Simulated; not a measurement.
`B[SiH](C)S` → BH₃ + `C[Si]S` at 700 K and 1 bar (silylene formation by 1,1-elimination).

Isolated molecules relaxed with PBE0-D4/def2-TZVP; ΔE leaves out vibrations. CCSD(T)/CBS is the MP2 limit (def2-TZVPP, def2-QZVPP) plus CCSD(T) − MP2 in def2-TZVPP, frozen cores. This one scheme is used for every species. One conformer a species, not always the lowest.

```csv
species,CCSD(T)/CBS energy (Eh),H − E (kJ/mol),S (J/(mol·K))
`B[SiH](C)S`,-753.91453,280.7,480.5
BH₃,-26.55200,96.5,225.0
`C[Si]S`,-727.30578,174.5,383.2
```

H − E and S are ideal-gas, rigid-rotor, harmonic terms from PBE0-D4/def2-TZVP, for one conformer and one mirror image of each species. 1 Eh = 2625.50 kJ/mol, R = 8.31446 J/(mol·K).

Task: By hand: ΔE, ΔH, ΔS and ΔG.

Result: ΔE = (-26.55200) + (-727.30578) − (-753.91453) = 0.05675 Eh = 149.0 kJ/mol. Δ(H − E) = 96.5 + 174.5 − 280.7 = -9.7, so ΔH = 139.3 kJ/mol. ΔS = 225.0 + 383.2 − 480.5 = 127.7 J/(mol·K). ΔG = 139.3 − 700 × (127.7)/1000 = 49.9 kJ/mol.

Task: By hand: the equilibrium constant, and the temperature at which ΔG would vanish if ΔH and ΔS stayed fixed.

Result: log₁₀ K = −ΔG/(RT ln 10) = -3.7. ΔG = 0 at ΔH/ΔS = 1091 K.

The number of gas molecules changes by +1, which sets the sign of ΔS. A doubt of 5 kJ/mol in ΔE shifts log₁₀ K by 0.4 here. Other conformers and mirror images would add mixing entropy, several J/(mol·K) or more a flexible species. These are equilibria of isolated gas molecules and say nothing of rates. Largest T1 diagnostic: 0.014 (customary marks: 0.02 for closed shells, 0.045 for open ones).

Wall-clock times of runs on species here (4 to 11 atoms): PBE0-D4/def2-TZVPP single point (3 runs), 0.45 to 8.5 s each; CCSD(T)/def2-TZVPP single point (3 runs), 0.85 s to 13 min each; MP2/def2-QZVPP single point (2 runs), 16 to 56 s each; PBE0-D4/def2-TZVP vibrational analysis (3 runs), 3.5 s to 5.8 min each. They ran on 2 threads of Arm Neoverse N1 (where recorded). Some hosts were shared, and the program was a development build.
